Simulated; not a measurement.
`C#[C][InH2]` and `C#[C][ZnH]` differ in one atom or group.

PBE0-D4/def2-TZVP geometries, multiplicity 1.

Elements past krypton have def2 core potentials. Outer-core shells of In are correlated without core-valence functions. Scalar relativity is left out up to krypton. Spin–orbit coupling is left out.

| property | `C#[C][InH2]` |
| --- | --- |
| LUMO energy (PBE/def2-TZVPP) / eV | -2.75 |
| HOMO energy (B3LYP/def2-TZVPP) / eV | -7.53 |
| vertical ionisation energy (CCSD(T)/def2-TZVPP) / eV | 10.23 |
| HOMO energy (ωB97M-V/def2-TZVPP) / eV | -9.97 |
| HOMO energy (PBE0/def2-TZVPP) / eV | -7.76 |
| size of the dipole moment (ωB97M-V/def2-TZVPP) / D | 0.34 |

Task: Give the same properties after the change, and the shifts. (Best estimate.)

Result: The calculation gave: 
```json
{"property": "LUMO energy (PBE/def2-TZVPP) / eV", "`C#[C][ZnH]`": "-1.69", "shift": "1.06"}
{"property": "HOMO energy (B3LYP/def2-TZVPP) / eV", "`C#[C][ZnH]`": "-7.78", "shift": "-0.25"}
{"property": "vertical ionisation energy (CCSD(T)/def2-TZVPP) / eV", "`C#[C][ZnH]`": "10.59", "shift": "0.36"}
{"property": "HOMO energy (ωB97M-V/def2-TZVPP) / eV", "`C#[C][ZnH]`": "-10.29", "shift": "-0.32"}
{"property": "HOMO energy (PBE0/def2-TZVPP) / eV", "`C#[C][ZnH]`": "-8.03", "shift": "-0.27"}
{"property": "size of the dipole moment (ωB97M-V/def2-TZVPP) / D", "`C#[C][ZnH]`": "0.06", "shift": "-0.28"}
```

With PBE0 the HOMO falls by 0.27 eV and the LUMO rises by 1.10 eV, so the gap widens by about 1.37 eV. PBE moves the HOMO by -0.28 eV and ωB97M-V by -0.32 eV. Dipoles are sizes alone; their direction can turn.

B3LYP here is the variant with VWN-RPA as its local correlation; programs differ in this.

Wall-clock times of runs on species here (5 to 6 atoms): PBE0-D4/def2-TZVPP single point (2 runs), 1.4 s each; B97M-V/def2-TZVPP single point (2 runs), 3.6 to 4.3 s each; wB97M-V/def2-TZVPP single point (2 runs), 4.6 to 4.9 s each; PBE0-D4/def2-TZVP relaxation (2 runs), 9.5 to 10 s each; CCSD(T)/def2-TZVPP single point, 18 s; PBE0-D4/def2-TZVP vibrational analysis, 46 s. They ran on 2 threads of Intel Xeon Platinum 8488C (where recorded). Some hosts were shared, and the program was a development build.
